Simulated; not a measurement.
System: TeCl, charge 1, multiplicity 1. SMILES: Cl[Te+]
Geometry: optimised at B3LYP-D3(BJ)/def2-TZVP.

Property: vertical triplet-singlet gap (E(triplet) - E(singlet); each state is the SCF solution reached for its spin; for the singlet the Hartree-Fock reference is unstable and T1 is 0.024), in kJ/mol. Conventions: valence correlation only, UHF/UKS for unpaired electrons, spin-orbit terms neglected. Frozen are the shells of the preceding noble gas and the d and f shells that filled before the atom's block. Elements after Kr use the def2 effective core potentials (scalar-relativistic). CBS(X,Y): correlation extrapolated as X^-3; Hartree-Fock from the larger set. The bracket is a focal-point correction in the basis named.

```tsv
level	program	vertical triplet-singlet gap (kJ/mol)
HF/def2-QZVPPD	unnamed code	-172.6
SVWN5/def2-TZVPD	unnamed code	-96.4
B3LYP/def2-TZVPD	unnamed code	-106.1
PBE0/def2-TZVPD	unnamed code	…
wB97X-V/def2-TZVPD	unnamed code	-103.5
B2PLYP/def2-TZVPD	unnamed code	…
MP2/def2-TZVPPD	unnamed code	-120.4
MP2/def2-QZVPPD	unnamed code	…
RI-MP2/def2-TZVPPD	unnamed code	-120.5
RI-MP2/CBS(def2-TZVPPD,def2-QZVPPD)	unnamed code	…
CCSD/def2-SVPD	unnamed code	-121.9
CCSD/def2-QZVPPD	unnamed code	…
CCSD(T)/def2-SVPD	unnamed code	-112.0
RI-MP2/CBS(def2-TZVPPD,def2-QZVPPD)+[CCSD(T)-MP2]/def2-SVPD	unnamed code	-93.5
CCSD(T)/CBS(def2-TZVPPD,def2-QZVPPD)	unnamed code	-96.5
```

Q: What belongs in the gaps?

A: 
- PBE0/def2-TZVPD, vertical triplet-singlet gap (kJ/mol): -119.5
- B2PLYP/def2-TZVPD, vertical triplet-singlet gap (kJ/mol): -109.1
- MP2/def2-QZVPPD, vertical triplet-singlet gap (kJ/mol): -115.2
- RI-MP2/CBS(def2-TZVPPD,def2-QZVPPD), vertical triplet-singlet gap (kJ/mol): -111.6
- CCSD/def2-QZVPPD, vertical triplet-singlet gap (kJ/mol): -108.4
